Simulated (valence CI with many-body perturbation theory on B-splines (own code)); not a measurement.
**Which ion has this spectrum?**

A relativistic CI+MBPT calculation for an atom or ion with 33 electrons gives these levels (eV):

```csv
J,Parity,E,g
3/2,odd,0.0,1.32
3/2,even,315.4,0.78
5/2,even,532.2,1.19
5/2,odd,865.1,0.84
7/2,odd,935.6,1.13
3/2,odd,1165.9,1.45
5/2,odd,1174.7,1.18
1/2,odd,1187.9,0.64
5/2,even,1388.4,1.45
1/2,even,1417.0,1.99
3/2,even,1418.4,1.18
5/2,even,1478.2,0.96
3/2,even,1480.4,0.88
1/2,even,1480.6,0.19
```

The energies are calculated, and their last digits are not significant.

Task: Which is it?
A. Mc82+
B. Nh80+
C. Fl81+
D. Lv83+

Result: D. Lv83+, ground level (4s^2 4p1/2^2 4p3/2) J=3/2.

Time and hardware: the run behind this took 3.7 min on one thread of Intel Xeon 6975P-C (Granite Rapids). The host was shared, so the time is rough.
